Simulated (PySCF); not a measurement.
One of the candidates below gave these computed data.

All candidates are C8H12.

- 1H NMR: chemical shifts (computed TMS as zero) by class: 6.67 (1 H), 6.24 (1 H), 5.43 (1 H), 5.26 (1 H), 2.58 (2 H), 2.18 (2 H), 1.76 (2 H), 0.98 (2 H) ppm [GIAO PBE0/pcSseg-1]
- 13C NMR: chemical shifts (computed TMS as zero) by class: 148.2 (1 C), 131.0 (1 C), 120.8 (1 C), 107.3 (1 C), 41.9 (1 C), 33.6 (1 C), 33.4 (1 C), 9.0 (1 C) ppm [GIAO PBE0/pcSseg-1]
- Rotational structure: rotational constants A, B, C: 8.309, 0.692, 0.665 GHz [GFN2-xTB]
- Dipole: 0.65 D [PBE0/pcSseg-1]

Electronic properties: PySCF, gas phase, density fitting. Levels stand in brackets. One conformer (not necessarily the lowest) at the GFN2-xTB geometry, without solvent, vibrations or thermal averaging. Each NMR value is the plain mean over a class of atoms that symmetry, rotation or inversion makes alike.

**Question.** Which candidate is it?
A. `C=CCCCC1=CC1`
B. `C=C[C@@H]1CC=CCC1`
C. `C=CC(C)(C)C#CC`

**Answer.** A. It is `C=CCCCC1=CC1`. Numbering: `[CH2:1]=[CH:2][CH2:3][CH2:4][CH2:5][C:6]1=[CH:7][CH2:8]1`. Its formula, C8H12, gives 3 degrees of unsaturation: 1 ring and 2 π bonds in the structure found. 8 carbons fall into 8 classes; from least to most shielded: alkene CH carbon [C2] (148.2 ppm), fully substituted alkene carbon [C6] (131.0 ppm), terminal =CH2 carbon [C1] (120.8 ppm), alkene CH carbon [C7] (107.3 ppm), allylic carbon [C3] (41.9 ppm), allylic carbon [C5] (33.6 ppm), chain CH2 carbon [C4] (33.4 ppm), allylic carbon [C8] (9.0 ppm). Hydrogen classes from least to most shielded: 1 H on an alkene CH carbon, C7 (6.67 ppm), 1 H on an alkene CH carbon, C2 (6.24 ppm), 1 H on a terminal =CH2 carbon, C1 (5.43 ppm), 1 H on a terminal =CH2 carbon, C1 (5.26 ppm), 2 H on an allylic carbon, C5 (2.58 ppm), 2 H on an allylic carbon, C3 (2.18 ppm), 2 H on a chain CH2 carbon, C4 (1.76 ppm), 2 H on an allylic carbon, C8 (0.98 ppm). The optimised geometry has point group C1 and is an asymmetric top.

The others, at the same levels:
- `C=C[C@@H]1CC=CCC1` fails: its computed 13C shifts are 154.4 (1 C), 134.8 (1 C), 134.3 (1 C), 119.1 (1 C), 45.4 (1 C), 36.5 (1 C), 32.9 (1 C), 29.7 (1 C) ppm, 1H shifts are 6.06 (1 H), 6.05 (1 H), 6.04 (1 H), 5.39 (1 H), 5.20 (1 H), 2.28 (1 H), 2.16 (1 H), 2.10 (1 H), 2.01 (1 H), 1.97 (1 H), 1.65 (1 H), 1.33 (1 H) ppm and rotational constant A is 4.309 GHz (against 8.309 GHz).
- `C=CC(C)(C)C#CC` fails: it has 7 carbon classes against 8; its computed 13C shifts are 153.2 (1 C), 119.5 (1 C), 90.3 (1 C), 88.0 (1 C), 37.0 (1 C), 32.7 (2 C), 4.8 (1 C) ppm, 1H shifts are 5.97 (1 H), 5.97 (1 H), 5.36 (1 H), 2.07 (3 H), 1.29 (6 H) ppm and rotational constant A is 2.718 GHz (against 8.309 GHz).

Each candidate is one conformer, not necessarily the lowest. The conformers computed, where there is a choice (atom-mapped SMILES and torsion angles):
- `[CH2:1]=[CH:2][CH2:3][CH2:4][CH2:5][C:6]1=[CH:7][CH2:8]1`: C1–C2–C3–C4 -120°, C2–C3–C4–C5 180°, C3–C4–C5–C6 180°, C4–C5–C6–C7 0°
- `[CH2:1]=[CH:2][C:3]([CH3:4])([CH3:5])[C:6]#[C:7][CH3:8]`: C1–C2–C3–C4 120°

The conformers of `C=C[C@@H]1CC=CCC1` aren't listed.

Time and hardware: 3 timed runs behind this (PBE0/pcSseg-1 NMR shielding; inputs of 20 atoms) took 29 s to 3.4 min of wall time each, on one thread of Arm Neoverse V1 or Intel Xeon at 2.5 GHz (where recorded). Some hosts were shared, so the times are rough.
